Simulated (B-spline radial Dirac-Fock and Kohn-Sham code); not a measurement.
**The Fm atom: differential elastic cross section for electrons at 3.15 keV**

Method: relativistic (Dirac) partial waves in the static field of the Dirac-Fock atom with Furness-McCarthy exchange, without polarisation or absorption potentials. Computed with a radial B-spline solver.

Input file task.json (cfg lists n, l and occupation; rrms is the nuclear radius in fm):

```json
{"items": [{
  "Z": 100,
  "q": 0,
  "cfg": [[1, 0, 2], [2, 0, 2], [2, 1, 6], [3, 0, 2], [3, 1, 6], [3, 2, 10], [4, 0, 2], [4, 1, 6], [4, 2, 10], [4, 3, 14], [5, 0, 2], [5, 1, 6], [5, 2, 10], [5, 3, 12], [6, 0, 2], [6, 1, 6], [7, 0, 2]],
  "A": 257,
  "rrms": 5.8852,
  "do": "elastic",
  "energies": [[3150.0, 0]],
  "theta": [5, 10, 15, 20, 25, 30, 35, 40, 45, 50, 55, 60, 65, 70, 75, 80, 85, 90, 95, 100, 105, 110, 115, 120, 125, 130, 135, 140, 145, 150, 155, 160, 165, 170, 175]
}]}
```

Run with: `python xray2_run.py task.json out`

```csv
θ (°),dσ/dΩ (a₀²/sr),Sherman function
5,55.1,0.000
10,9.42,0.001
15,2.90,0.008
20,1.37,0.011
25,0.765,0.001
30,0.469,-0.024
35,0.308,-0.052
40,0.219,-0.060
45,0.168,-0.029
50,0.134,0.032
55,0.109,0.104
60,0.0875,0.162
65,0.0679,0.187
70,0.0509,0.152
75,0.0380,0.029
80,0.0306,-0.172
85,0.0293,-0.335
90,0.0337,-0.343
95,0.0422,-0.245
100,0.0517,-0.128
105,0.0587,-0.023
110,0.0603,0.068
115,0.0546,0.155
120,0.0422,0.256
125,0.0259,0.401
130,0.0110,0.660
135,0.00385,0.475
140,0.0108,-0.460
145,0.0365,-0.329
150,0.0821,-0.219
155,0.145,-0.151
160,0.218,-0.105
165,0.292,-0.071
170,0.356,-0.045
175,0.398,-0.021
```

The total elastic cross section is 7.08 a₀², the first transport cross section 0.941 a₀² and the second, weighted with (3/2) sin²θ, 0.994 a₀². The mean deflection is ⟨1 − cos θ⟩ = 0.133, and 5.6 % of the collisions scatter beyond 90°.

On this grid of angles the cross section has minima near 85°, 135°.
